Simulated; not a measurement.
These are the eigenvalues of the occupied orbitals of an atom or ion with whole-number occupations (Ry). Method: Dirac Kohn-Sham, PBEsol, spin-unpolarised, spherical densities, finite nucleus; Fermi nuclear charge, rms radius of each element as measured or else 0.836 A^(1/3) + 0.57 fm; computed with a radial shooting solver on a logarithmic mesh with Libxc functionals.

1s1/2: -10982.29
2s1/2: -2136.377
2p1/2: -2071.457
2p3/2: -1594.987
3s1/2: -556.0812
3p1/2: -525.4606
3p3/2: -412.7602
3d3/2: -364.5652
3d5/2: -343.2520
4s1/2: -149.4993
4p1/2: -135.0811
4p3/2: -104.2098
4d3/2: -81.47923
4d5/2: -76.06376
4f5/2: -46.09836
4f7/2: -44.57602
5s1/2: -34.48497
5p1/2: -28.43000
5p3/2: -20.28213
5d3/2: -11.43054
5d5/2: -10.23564
6s1/2: -4.65460
6p1/2: -2.84460
6p3/2: -1.63206
5f5/2: -0.51415
5f7/2: -0.34270
7s1/2: -0.30620

Which element is it, and in what charge state? The configuration may be excited. Open shells, if any, fill j = l - 1/2 first.

Answer. Z = 102, nobelium, charge 0: No in [Rn] 5f14 7s2. The list shows which subshells hold electrons but not how many an open one holds; the 1s level, -5491.1 hartree, gives Z - s = 104.8 by -(Z - s)^2/2, which with screening and relativity narrows Z to a few neighbours, and the depths of the outer levels then fix element, charge and occupations together.

Run time: the run behind this took 0.2 s of wall time on one thread of Arm Neoverse V2. The host was shared, so the time is rough.
